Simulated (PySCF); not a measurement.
The aim was a calculation of K, charge +1, singlet with PySCF with M06/6-31G.

PySCF was given this input:
```python
from pyscf import gto, scf, dft

mol = gto.M(
    atom='''
K     0.000000    0.000000    0.000000
''',
    basis='6-31g',
    charge=1,
    spin=0,
    verbose=4,
)

mf = dft.RKS(mol)
mf.xc = 'm60'
mf.kernel()
mf.analyze()
```

It wrote (shortened):

```
[INPUT] charge = 1
[INPUT] spin (= nelec alpha-beta = 2S) = 0
[INPUT] symmetry False subgroup None
[INPUT] Mole.unit = angstrom
[INPUT] Symbol           X                Y                Z      unit          X                Y                Z       unit  Magmom
[INPUT]  1 K      0.000000000000   0.000000000000   0.000000000000 AA    0.000000000000   0.000000000000   0.000000000000 Bohr   0.0

nuclear repulsion = 0
number of shells = 9
number of NR pGTOs = 70
number of NR cGTOs = 17
basis = 6-31g
ecp = {}

******** <class 'pyscf.dft.rks.RKS'> ********
method = RKS
initial guess = minao
damping factor = 0
level_shift factor = 0
DIIS = <class 'pyscf.scf.diis.CDIIS'>
diis_start_cycle = 1
diis_space = 8
diis_damp = 0
SCF conv_tol = 1e-09
SCF conv_tol_grad = None
SCF max_cycles = 50
direct_scf = True
direct_scf_tol = 1e-13
XC library pyscf.dft.libxc version 7.1.2
    S. Lehtola, C. Steigemann, M. J. T. Oliveira, and M. A. L. Marques,  SoftwareX 7, 1–5 (2018)
XC functionals = m60
Traceback (most recent call last):
  File "input.py", line 15, in <module>
  File "<string>", line 2, in kernel
  File "site-packages/pyscf/scf/hf.py", line 2089, in scf
  File "site-packages/pyscf/dft/rks.py", line 556, in dump_flags
  File "site-packages/pyscf/dft/rks.py", line 367, in dump_flags
  File "site-packages/pyscf/dft/libxc.py", line 301, in xc_reference
  File "site-packages/pyscf/dft/libxc.py", line 1435, in _get_xc
  File "site-packages/pyscf/dft/libxc.py", line 1426, in _get_system_xc
  File "site-packages/pyscf/dft/libxc.py", line 1279, in __init__
  File "site-packages/pyscf/dft/libxc.py", line 686, in parse_xc
  File "site-packages/pyscf/dft/libxc.py", line 637, in parse_token
KeyError: "LibXCFunctional: name 'M60' not found."
```

Question: Why isn't this the intended calculation, and what should change?

Answer: The functional is misspelt as m60. The program stops before any SCF cycle: `KeyError: "LibXCFunctional: name 'M60' not found."`. Mend: type m06.
```diff
 mf = dft.RKS(mol)
-mf.xc = 'm60'
+mf.xc = 'm06'
 mf.kernel()
```
The mended run converges to -599.70039 Eh.
